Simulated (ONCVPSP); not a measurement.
## Debugging a pseudopotential input (At, ONCVPSP 4.0.1)

Command:

```bash
oncvpsp.x < At.dat > At.out
```

Input:

```
# ATOM AND REFERENCE CONFIGURATION
# atsym  z   nc   nv     iexc    psfile
  At 85.00   10    5  -001012      upf
#
#   n    l    f
    1    0    2.00
    2    0    2.00
    2    1    6.00
    3    0    2.00
    3    1    6.00
    3    2   10.00
    4    0    2.00
    4    1    6.00
    4    2   10.00
    4    3   14.00
    5    0    2.00
    5    1    6.00
    5    2   10.00
    6    0    1.50
    6    1    5.50
#
# PSEUDOPOTENTIAL AND OPTIMIZATION
# lmax
    2
#
#   l,   rc,      ep,       ncon, nbas, qcut
    0    1.50    0.00    4    8    8.80
    1    1.35    0.00    4    8    8.20
    2    1.05    0.00    5    8    9.00
#
# LOCAL POTENTIAL
# lloc, lpopt,  rc(5),   dvloc0
    4    5    0.75    3.00
#
# VANDERBILT-KLEINMAN-BYLANDER PROJECTORs
# l, nproj, debl
    0    2    3.60
    1    2    1.40
    2    2    3.30
#
# MODEL CORE CHARGE
# icmod, fcfact, rcfact
    3    4.75    1.30
#
# LOG DERIVATIVE ANALYSIS
# epsh1, epsh2, depsh
   -8.00    5.00    0.04
#
# OUTPUT GRID
# rlmax, drl
    1.00    0.01
#
# TEST CONFIGURATIONS
# ncnf
    4
# nvcnf
#   n    l    f
    5
    5    0    2.00
    5    1    6.00
    5    2   10.00
    6    0    2.00
    6    1    5.00
#
    5
    5    0    2.00
    5    1    6.00
    5    2   10.00
    6    0    2.00
    6    1    4.00
#
    5
    5    0    2.00
    5    1    6.00
    5    2   10.00
    6    0    2.00
    6    1    3.00
#
    5
    5    0    2.00
    5    1    6.00
    5    2   10.00
    6    0    1.00
    6    1    5.00
#
```

This is an input that runs to its end, with one change: rlmax set to 1 bohr. The unchanged file is no sound one. Note: ghosts flagged at negative energy: s at -165.0 eV; GHOST(+) flagged for p at 205.9 eV. A true bound ghost makes a file unfit for plane-wave use.

Problem. How does the run end?

Solution. The program refuses the input: "test_data: must have rlmax>rcmax".

```
ONCVPSP  (Optimized Norm-Conservinng Vanderbilt PSeudopotential)
scalar-relativistic version 4.0.1

test_data: must have rlmax>rcmax
ERROR: test_data found   1 ERROR; stopping
```
